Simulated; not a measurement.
An input meant for Ge₉NH₁₆, a doped cluster cut from the lattice of germanium (N on a surface site) (charge 0, doublet; scaled by 1.25).

```yaml
crystal:
  periodic: [false, false, false]
  atoms:
    - {symbol: Ge, position_ang: [-0.079330, -3.888674, -0.328362]}
    - {symbol: Ge, position_ang: [0.146193, -0.001384, -3.461951]}
    - {symbol: Ge, position_ang: [-3.388120, -0.148061, 0.039595]}
    - {symbol: Ge, position_ang: [0.384527, 0.023446, 3.267744]}
    - {symbol: Ge, position_ang: [-0.117588, 3.559281, -0.045460]}
    - {symbol: Ge, position_ang: [3.310212, 0.111427, 0.358869]}
    - {symbol: Ge, position_ang: [-1.680298, -1.809831, -1.843720]}
    - {symbol: N, position_ang: [1.762365, -1.001069, 1.695972]}
    - {symbol: Ge, position_ang: [1.770317, 1.795218, -1.636971]}
    - {symbol: Ge, position_ang: [-1.663890, 1.666427, 1.753619]}
    - {symbol: H, position_ang: [-0.209744, -5.622625, -1.190042]}
    - {symbol: H, position_ang: [-0.696757, -4.082881, 1.491988]}
    - {symbol: H, position_ang: [1.332647, -1.069891, -4.542341]}
    - {symbol: H, position_ang: [-0.906191, 1.093536, -4.651227]}
    - {symbol: H, position_ang: [-4.433616, -1.309779, 1.166292]}
    - {symbol: H, position_ang: [-4.610737, 0.937901, -0.984392]}
    - {symbol: H, position_ang: [-0.407820, -1.413222, 4.274202]}
    - {symbol: H, position_ang: [1.403637, 1.142652, 4.476466]}
    - {symbol: H, position_ang: [-1.297526, 4.549779, -1.202560]}
    - {symbol: H, position_ang: [0.881761, 4.818306, 1.018221]}
    - {symbol: H, position_ang: [4.352833, -1.270304, -0.483252]}
    - {symbol: H, position_ang: [4.488163, 1.219133, 1.425030]}
    - {symbol: H, position_ang: [-2.847959, -2.709780, -3.097830]}
    - {symbol: H, position_ang: [2.248464, -2.091519, 2.148342]}
    - {symbol: H, position_ang: [3.013559, 2.859824, -2.660229]}
    - {symbol: H, position_ang: [-2.755102, 2.642079, 3.012008]}
basis:
  gaussian: {orbitals: def2-mTZVPP, fitting: {mean_field: def2-universal-jkfit}, nuclear_model: gaussian}
total_charge: -3
magnetization: {spin_polarized: true, initial_magnetization: 0}
hamiltonian: {xc: {name: B2GP-PLYP}}
```

```sh
$ dft run in.yaml --threads 2 --pin off --events-out ev --progress --plain --max-ram 32768MiB --backend cuda --devices 0, --max-vram 18GiB
```

Shortened log:

```
Functional definition: B2GP-PLYP
2759 factors; integrals over basis functions are off by at most 4.5e-1 eV
mean field evaluation 1: about -510230.5729 eV, gradient 3.2e1 eV
mean field evaluation 2: about -510230.5742 eV, gradient 3.2e1 eV
mean field evaluation 4: about -510237.8263 eV, gradient 3.7e0 eV
mean field evaluation 8: about -510237.9890 eV, gradient 2.3e-1 eV
mean field evaluation 16: about -510237.9928 eV, gradient 4.4e-3 eV
mean field evaluation 32: about -510237.9928 eV, gradient 6.9e-6 eV
mean field evaluation 64: about -510238.1349 eV, gradient 2.5e-6 eV
mean field -510238.14747438 eV, -18750.9060678453 hartree, gradient 5.8e-6 eV, S^2 1.088781; 8 other end points of the search recorded, 0 dependent functions left out
82 core orbitals not correlated: weight in the atoms' cores, before any rotation towards them, 1.000 or more for the frozen orbitals, at most 0.000 for the correlated occupied ones
reference -510238.14774543 eV, -18750.9060778063 hartree; 75, 75 occupied and 271, 271 virtual orbitals, 2759 factors
second order -70.91481014 eV of doubles, -0.00000000 eV of singles
Total energy: -510263.67707708 eV, -18751.8442634400 hartree
```

**Question.** What is wrong with this run?

**Answer.** The charge is far from what the species holds (-3 typed, 0 meant). Self-consistency was reached. The result belongs to that input, not to the species as meant. The highest occupied level of an anion often lies above zero with these methods, and sets without diffuse functions describe the outer electron poorly. The unrestricted singlet has broken spin symmetry (⟨S²⟩ up to 1.09).

The calculation behind this (26 atoms in its input) took 60 s of wall time on one NVIDIA H100 GPU, with 2 threads of AMD EPYC 7R13. The host and GPU were shared, and the program was a development build.
